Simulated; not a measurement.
Question: Species: Es II. Configuration: [Hg] 5f11 6p5.5 7s1 6f0.5 (fractional occupations, a model configuration). Method: Dirac Kohn-Sham, BLYP, spin-unpolarised, spherical densities, point nucleus; open shells fill j = l - 1/2 first; computed with a radial shooting solver on a logarithmic mesh with Libxc functionals.

Spin-orbit splittings of the eigenvalues, e(l+1/2) - e(l-1/2), with zeta = 2 splitting/(2l+1) and mean radii in bohr:

| shell | occ. | splitting (eV) | zeta (eV) | <r> j=l-1/2 | <r> j=l+1/2 |
|---|---|---|---|---|---|
| 2p | 6 | 5559 | 3706 | 0.04023 | 0.05148 |
| 3p | 6 | 1306 | 870.4 | 0.1228 | 0.1430 |
| 3d | 10 | 252.3 | 100.9 | 0.1227 | 0.1285 |
| 4p | 6 | 352.8 | 235.2 | 0.2808 | 0.3193 |
| 4d | 10 | 62.85 | 25.14 | 0.3133 | 0.3244 |
| 4f | 14 | 17.34 | 4.955 | 0.3076 | 0.3129 |
| 5p | 6 | 90.59 | 60.39 | 0.5962 | 0.6776 |
| 5d | 10 | ? | ? | 0.7431 | 0.7711 |
| 5f | 11 | 1.798 | 0.5137 | 1.124 | 1.167 |
| 6p | 5.5 | 13.98 | 9.323 | 1.424 | 1.696 |
| 6d | 0 | 0.7417 | 0.2967 | 2.664 | 2.826 |
| 6f | 0.5 | 0.004971 | 0.001420 | 9.820 | 9.864 |
| 7p | 0 | 1.400 | 0.9332 | 4.099 | 4.785 |

Estimate the 5d splitting.

Answer: 13.39 eV (zeta = 5.355 eV).

Run time: the calculation behind this took 0.29 s of wall time on one thread (processor not recorded).
